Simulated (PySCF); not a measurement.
A survey of 31P NMR shifts

No relativistic terms, a single conformation, no solvent, averaged over atoms made equivalent by symmetry, fast rotation or ring inversion. GFN2-xTB geometry; σ from GIAO-PBE0/pcSseg-1; PySCF 2.14.

Shieldings were converted by a linear fit to measured shifts: 31P (scatter 18.1 ppm rms vs H3PO4, solution or neat liquid). A few per cent of atoms miss by over 2 rms, more outside the fitted compound classes.

Question: Give the 31P shifts of `[SiH3]p1[pH][pH]1`, `C[SiH](C)O[SiH](P)P`, `[SiH3]COC[SiH](P)P`.

Answer: 
```csv
compound,environment,δ (ppm)
[SiH3:1][p:2]1[pH:3][pH:4]1,P3/4: ring phosphorus (×2),-237.7
[SiH3:1][p:2]1[pH:3][pH:4]1,P2: ring phosphorus,-295.3
C[SiH](C)O[SiH](P)P,"phosphorus bonded to Si, 2 H (×2)",-215.5
[SiH3]COC[SiH](P)P,"phosphorus bonded to Si, 2 H (×2)",-240.7
```

Question: Order these by 31P shift, lowest first.
A. C#Cc1pc(C(F)(F)F)oc1C
B. Fc1ccccc1-n1cpcn1
C. C[SiH](C)[Si@H](C)P
D. CC[Si](P)(P)O[SiH3]

Answer: C (-239.4 ppm, phosphorus bonded to Si, 2 H), D (-206.2 ppm, phosphorus bonded to Si, 2 H), B (108.0 ppm, phosphorus bonded to 2 C, in a 5-membered ring), A (158.7 ppm, phosphorus bonded to 2 C, in a 5-membered ring).

Time and hardware: 7 timed runs behind this (PBE0/pcSseg-1 NMR shielding; inputs of 9 to 19 atoms) needed 6.7 s to 1.9 min of wall time each (median 68 s), on one thread of various Arm Neoverse and Intel Xeon processors. The hosts were shared, so the times are rough.
